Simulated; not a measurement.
Results of a calculation; reference values are marked as such.
Species: Re II. Configuration: [Xe] 4f14 5d5 6s1 (the NIST ground configuration). Level of theory: Dirac Kohn-Sham, PBE, spin-unpolarised, spherical densities, point nucleus; open shells fill j = l - 1/2 first (a radial shooting solver on a logarithmic mesh with Libxc functionals).

Normalised radial functions P(r) = r R(r) (large component), r in bohr:

```
   r/bohr * 5p1/2, o 5d3/2 (the largest magnitude, 1.09, reaches the edge; | marks zero, & curves that meet)
 0.001667                             &
 0.002242                             &
 0.003038                             o*
 0.004117                             o*
  0.00558                             o*
 0.007562                             o *
  0.01025                             o  *
  0.01378                             o   *
  0.01867                             o    *
  0.02531                             |o    *
   0.0343                             |o     *
  0.04649                             | o   *
    0.063                             | * o
  0.08471                          *  |    o
   0.1148                    *        |     o
   0.1556                    *        |   o
   0.2109                            &|
   0.2858                       o     |          *
   0.3873                    o        |            *
   0.5249                         o   |*
   0.7057            *                |    o
   0.9564  *                          |              o
    1.296      *                      |                   o
    1.757                 *           |                 o
    2.381                         *   |            o
    3.227                            *|      o
    4.338                             *  o
    5.879                             *o
    7.968                             &
```

5p1/2: eigenvalue -62.320 eV, 3 radial nodes at r = 0.0721, 0.214, 0.532 bohr, <r> = 1.14 bohr, 90 % of the charge inside 1.66 bohr. 5d3/2: eigenvalue -13.257 eV, 2 radial nodes at r = 0.205, 0.609 bohr, <r> = 1.82 bohr, 90 % of the charge inside 2.87 bohr.

The calculation behind this took 0.18 s on one thread (processor not recorded).
